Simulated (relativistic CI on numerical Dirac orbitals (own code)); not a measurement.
Energy levels of Db46+

Calculated at this level of theory: Dirac-Coulomb-Breit CI, separate exchange-only KLI orbitals for each configuration, model QED (radiative potential, 1s self-energy scaled to tabulated hydrogen-like ionisation energies), unscaled Slater integrals (own radial code, finite nucleus).

CI space (outside the closed core [Ar] 3d10): 4s²4p⁶4d¹⁰4f¹³, 4s²4p⁶4d⁹4f¹⁴, 4s²4p⁶4d¹⁰4f¹²5s, 4s²4p⁶4d¹⁰4f¹¹5s², 4s²4p⁶4d¹⁰4f¹²5p, 4s²4p⁵4d¹⁰4f¹⁴, 4s²4p⁶4d¹⁰4f¹¹5s5p, 4s²4p⁶4d¹⁰4f¹²5d, 4s²4p⁶4d⁹4f¹³5s, 4s²4p⁶4d¹⁰4f¹¹5p², 4s²4p⁶4d¹⁰4f¹¹5s5d, 4s²4p⁶4d⁹4f¹²5s², 4s4p⁶4d¹⁰4f¹⁴, 4s²4p⁶4d⁸4f¹⁴5s, 4s²4p⁶4d¹⁰4f¹²5f, 4s²4p⁶4d¹⁰4f¹¹5p5d, 4s²4p⁶4d⁹4f¹²5s5p, 4s²4p⁶4d⁹4f¹³5p, 4s²4p⁶4d⁸4f¹⁴5p, 4s²4p⁶4d¹⁰4f¹²6s, 4s²4p⁶4d¹⁰4f¹²5g, 4s²4p⁶4d¹⁰4f¹¹5d², 4s²4p⁶4d⁹4f¹²5p², 4s²4p⁶4d⁸4f¹³5s², 4s²4p⁶4d¹⁰4f¹²6p, 4s²4p⁶4d⁹4f¹³5d, 4s²4p⁵4d¹⁰4f¹²5s², 4s²4p⁶4d⁸4f¹⁴5d, 4s²4p⁵4d¹⁰4f¹³5s, 4s²4p⁶4d¹⁰4f¹²6d, 4s²4p⁵4d⁹4f¹⁴5s, 4s²4p⁶4d¹⁰4f¹²7s, 4s²4p⁶4d⁹4f¹³6s, 4p⁶4d¹⁰4f¹⁴5s. Levels of other configurations are missing.

The lowest level is 4s²4p⁶4d¹⁰4f¹³ ²F°7/2, with 100 % of that term; Hund's rules for 4s²4p⁶4d¹⁰4f¹³ give ²F° with J = 7/2, in agreement.

```
No.     Configuration  Term     J   E (eV)    %  Lifetime (s)         jj configuration (%)
  1    4s²4p⁶4d¹⁰4f¹³   ²F°   7/2    0.000  100                              4f7/2^7 (100)
  2    4s²4p⁶4d¹⁰4f¹³   ²F°   5/2   26.148  100      6.98e-06        4f5/2^5 4f7/2^8 (100)
  3  4s²4p⁶4d¹⁰4f¹²5s    ⁴H  13/2  342.815   93                            4f7/2^6 5s (98)
  4  4s²4p⁶4d¹⁰4f¹²5s    ²H  11/2  344.799   62                            4f7/2^6 5s (98)
  5  4s²4p⁶4d¹⁰4f¹²5s    ⁴F   9/2  345.024   62      1.19e-07             4f7/2^6 5s (100)
  6  4s²4p⁶4d¹⁰4f¹²5s    ²F   7/2  346.293   40      3.38e-08             4f7/2^6 5s (100)
  7  4s²4p⁶4d¹⁰4f¹²5s    ²D   5/2  352.757   52      1.03e-07              4f7/2^6 5s (99)
  8  4s²4p⁶4d¹⁰4f¹²5s    ²D   3/2  353.134   54      3.53e-07              4f7/2^6 5s (97)
  9  4s²4p⁶4d¹⁰4f¹²5s    ⁴P   1/2  364.783   43                            4f7/2^6 5s (97)
 10  4s²4p⁶4d¹⁰4f¹²5s    ⁴H   9/2  368.963   73      3.70e-06     4f5/2^5 4f7/2^7 5s (100)
 11  4s²4p⁶4d¹⁰4f¹²5s    ⁴H  11/2  368.964   68      4.53e-06     4f5/2^5 4f7/2^7 5s (100)
 12  4s²4p⁶4d¹⁰4f¹²5s    ⁴F   7/2  370.939   63      1.63e-07     4f5/2^5 4f7/2^7 5s (100)
 13  4s²4p⁶4d¹⁰4f¹²5s    ²G   9/2  371.545   38      2.43e-06     4f5/2^5 4f7/2^7 5s (100)
 14  4s²4p⁶4d¹⁰4f¹²5s    ⁴F   5/2  372.288   65      1.30e-07      4f5/2^5 4f7/2^7 5s (99)
 15  4s²4p⁶4d¹⁰4f¹²5s    ²F   7/2  372.620   56      7.36e-08      4f5/2^5 4f7/2^7 5s (99)
 16  4s²4p⁶4d¹⁰4f¹²5s    ⁴P   5/2  378.439   55      1.92e-07      4f5/2^5 4f7/2^7 5s (98)
 17  4s²4p⁶4d¹⁰4f¹²5s    ⁴F   3/2  378.882   38      6.45e-07      4f5/2^5 4f7/2^7 5s (95)
 18  4s²4p⁶4d¹⁰4f¹²5s    ²I  13/2  380.183   93                    4f5/2^5 4f7/2^7 5s (98)
 19  4s²4p⁶4d¹⁰4f¹²5s    ²I  11/2  380.329   92                    4f5/2^5 4f7/2^7 5s (99)
 20  4s²4p⁶4d¹⁰4f¹²5s    ⁴P   3/2  382.734   66                    4f5/2^5 4f7/2^7 5s (99)
 21  4s²4p⁶4d¹⁰4f¹²5s    ²P   1/2  384.128   69                    4f5/2^5 4f7/2^7 5s (99)
 22  4s²4p⁶4d¹⁰4f¹²5s    ⁴H   7/2  395.783   68      9.23e-08      4f5/2^4 4f7/2^8 5s (99)
 23  4s²4p⁶4d¹⁰4f¹²5s    ²H   9/2  397.065   47      1.10e-06     4f5/2^4 4f7/2^8 5s (100)
 24  4s²4p⁶4d¹⁰4f¹²5s    ²D   3/2  402.644   45      4.63e-07      4f5/2^4 4f7/2^8 5s (96)
 25  4s²4p⁶4d¹⁰4f¹²5s    ²D   5/2  402.962   44      3.18e-07      4f5/2^4 4f7/2^8 5s (98)
 26  4s²4p⁶4d¹⁰4f¹²5s    ²S   1/2  418.223   59                    4f5/2^4 4f7/2^8 5s (97)
 27  4s²4p⁶4d¹⁰4f¹²5p   ⁴G°  11/2  440.938   56      1.46e-11           4f7/2^6 5p1/2 (98)
 28  4s²4p⁶4d¹⁰4f¹²5p   ²I°  13/2  442.193   43      1.41e-11           4f7/2^6 5p1/2 (98)
 29  4s²4p⁶4d¹⁰4f¹²5p   ²F°   7/2  443.057   32      1.45e-11          4f7/2^6 5p1/2 (100)
 30  4s²4p⁶4d¹⁰4f¹²5p   ²G°   9/2  443.928   36      1.42e-11          4f7/2^6 5p1/2 (100)
 31  4s²4p⁶4d¹⁰4f¹²5p   ²D°   3/2  450.559   36      1.45e-11           4f7/2^6 5p1/2 (98)
 32  4s²4p⁶4d¹⁰4f¹²5p   ²F°   5/2  451.041   45      1.42e-11           4f7/2^6 5p1/2 (98)
 33  4s²4p⁶4d¹⁰4f¹²5p   ²P°   1/2  462.697   55      1.43e-11           4f7/2^6 5p1/2 (97)
 34     4s²4p⁶4d⁹4f¹⁴    ²D   5/2  464.816  100      2.68e-13                4d5/2^5 (100)
 35  4s²4p⁶4d¹⁰4f¹²5p   ⁴I°  11/2  467.007   52      1.42e-11  4f5/2^5 4f7/2^7 5p1/2 (100)
 36  4s²4p⁶4d¹⁰4f¹²5p   ⁴G°   9/2  467.210   32      1.43e-11  4f5/2^5 4f7/2^7 5p1/2 (100)
 37  4s²4p⁶4d¹⁰4f¹²5p   ⁴G°   7/2  469.052   29      1.44e-11  4f5/2^5 4f7/2^7 5p1/2 (100)
 38  4s²4p⁶4d¹⁰4f¹²5p   ²H°   9/2  469.978   35      1.39e-11  4f5/2^5 4f7/2^7 5p1/2 (100)
 39  4s²4p⁶4d¹⁰4f¹²5p   ⁴F°   5/2  470.102   40      1.43e-11  4f5/2^5 4f7/2^7 5p1/2 (100)
 40  4s²4p⁶4d¹⁰4f¹²5p   ²F°   7/2  471.221   32      1.38e-11  4f5/2^5 4f7/2^7 5p1/2 (100)
 41  4s²4p⁶4d¹⁰4f¹²5p   ⁴P°   3/2  476.244   26      1.44e-11   4f5/2^5 4f7/2^7 5p1/2 (97)
 42  4s²4p⁶4d¹⁰4f¹²5p   ²D°   5/2  477.253   27      1.39e-11   4f5/2^5 4f7/2^7 5p1/2 (96)
 43  4s²4p⁶4d¹⁰4f¹²5p   ²K°  13/2  478.106   68      1.42e-11   4f5/2^5 4f7/2^7 5p1/2 (98)
 44  4s²4p⁶4d¹⁰4f¹²5p   ²H°  11/2  478.878   60      1.40e-11   4f5/2^5 4f7/2^7 5p1/2 (98)
 45  4s²4p⁶4d¹⁰4f¹²5p   ⁴P°   1/2  480.063   52      1.45e-11  4f5/2^5 4f7/2^7 5p1/2 (100)
 46  4s²4p⁶4d¹⁰4f¹²5p   ⁴D°   3/2  482.028   47      1.38e-11  4f5/2^5 4f7/2^7 5p1/2 (100)
 47  4s²4p⁶4d¹⁰4f¹²5p   ⁴I°   9/2  493.959   50      1.42e-11  4f5/2^4 4f7/2^8 5p1/2 (100)
 48  4s²4p⁶4d¹⁰4f¹²5p   ²G°   7/2  496.454   42      1.35e-11  4f5/2^4 4f7/2^8 5p1/2 (100)
 49  4s²4p⁶4d¹⁰4f¹²5p   ²F°   5/2  500.876   44      1.41e-11   4f5/2^4 4f7/2^8 5p1/2 (97)
 50  4s²4p⁶4d¹⁰4f¹²5p   ²D°   3/2  502.245   41      1.36e-11   4f5/2^4 4f7/2^8 5p1/2 (98)
 51  4s²4p⁶4d¹⁰4f¹²5p   ²P°   1/2  516.777   68      1.39e-11   4f5/2^4 4f7/2^8 5p1/2 (97)
 52     4s²4p⁶4d⁹4f¹⁴    ²D   3/2  556.250  100      1.87e-13        4d3/2^3 4d5/2^6 (100)
 53  4s²4p⁶4d¹⁰4f¹²5p   ⁴I°  15/2  628.304   93      5.63e-13           4f7/2^6 5p3/2 (98)
 54  4s²4p⁶4d¹⁰4f¹²5p   ²G°   9/2  629.512   62      6.21e-13           4f7/2^6 5p3/2 (98)
 55  4s²4p⁶4d¹⁰4f¹²5p   ⁴G°  11/2  629.731   47      5.85e-13           4f7/2^6 5p3/2 (99)
 56  4s²4p⁶4d¹⁰4f¹²5p   ²G°   9/2  631.772   45      5.78e-13          4f7/2^6 5p3/2 (100)
 57  4s²4p⁶4d¹⁰4f¹²5p   ²F°   7/2  632.117   48      5.97e-13           4f7/2^6 5p3/2 (99)
 58  4s²4p⁶4d¹⁰4f¹²5p   ⁴H°  13/2  632.159   65      5.54e-13           4f7/2^6 5p3/2 (98)
 59  4s²4p⁶4d¹⁰4f¹²5p   ²D°   5/2  632.685   41      5.98e-13           4f7/2^6 5p3/2 (99)
 60  4s²4p⁶4d¹⁰4f¹²5p   ⁴G°  11/2  633.951   47      5.50e-13           4f7/2^6 5p3/2 (99)
 61  4s²4p⁶4d¹⁰4f¹²5p   ²D°   5/2  637.934   50      5.90e-13           4f7/2^6 5p3/2 (98)
 62  4s²4p⁶4d¹⁰4f¹²5p   ²P°   3/2  639.377   45      5.96e-13           4f7/2^6 5p3/2 (97)
 63  4s²4p⁶4d¹⁰4f¹²5p   ²F°   7/2  641.295   51      5.45e-13           4f7/2^6 5p3/2 (98)
 64  4s²4p⁶4d¹⁰4f¹²5p   ²P°   1/2  642.051   60      5.63e-13           4f7/2^6 5p3/2 (97)
 65  4s²4p⁶4d¹⁰4f¹²5p   ²P°   3/2  652.528   40      5.56e-13           4f7/2^6 5p3/2 (97)
 66  4s²4p⁶4d¹⁰4f¹²5p   ⁴G°   7/2  653.434   57      6.15e-13   4f5/2^5 4f7/2^7 5p3/2 (99)
 67  4s²4p⁶4d¹⁰4f¹²5p   ⁴I°  13/2  654.380   69      5.62e-13  4f5/2^5 4f7/2^7 5p3/2 (100)
 68  4s²4p⁶4d¹⁰4f¹²5p   ⁴G°   9/2  655.117   42      5.86e-13   4f5/2^5 4f7/2^7 5p3/2 (99)
 69  4s²4p⁶4d¹⁰4f¹²5p   ⁴H°  11/2  657.139   39      5.56e-13   4f5/2^5 4f7/2^7 5p3/2 (99)
 70  4s²4p⁶4d¹⁰4f¹²5p   ⁴D°   5/2  657.480   25      5.97e-13   4f5/2^5 4f7/2^7 5p3/2 (98)
```

Energies count from the lowest computed level; ° marks odd parity; lifetimes are radiative, by E1, M1, E2, M2 decay to levels of this space only; some are left blank where a channel outside the calculation adds to the decay or the decay crosses a small, uncertain gap. Filled j subshells are mostly left out of the jj labels.

The mean weight of the leading LS term, summed over parents, in these 70 levels is 55 %, and that of the leading jj configuration (from the same eigenvectors) 99 %, so jj coupling describes them better and the LS labels are nominal.

At this charge energies of transitions that change n are usually good to better than 1 %, and those within a shell (Δn = 0) to a few per cent.

LS names give the leading component of a level, which can be under half, so a name can repeat, a term be missing and a line seem to break the LS rules.

Timing: the run behind this took 13 s on one thread (processor not recorded).
